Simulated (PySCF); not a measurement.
Precursor series Zr OCH3-Br. All species are isolated molecules in the gas phase. One relaxed conformer stands for each flexible species; it need not be the lowest.

Computed with TPSSh-D3(BJ)/def2-TZVP // r2SCAN-D4/def2-SVP (PySCF 2.14.0). All candidates: neutral, multiplicity 1. 

| Quantity | Result |
|---|---|
| HOMO–LUMO gap | 5.32 eV |
| HOMO | -7.84 eV |
| LUMO | -2.52 eV |

Which member has these values?
A. [Zr(OCH3)3(Br)]
B. [Zr(OCH3)4]
C. [Zr(OCH3)2(Br)2]
D. [Zr(OCH3)(Br)3]

D, [Zr(OCH3)(Br)3]. The others give [Zr(OCH3)2(Br)2]: 5.70 eV, -7.46 eV, -1.77 eV; [Zr(OCH3)3(Br)]: 6.44 eV, -7.08 eV, -0.64 eV; [Zr(OCH3)4]: 6.63 eV, -6.70 eV, -0.07 eV
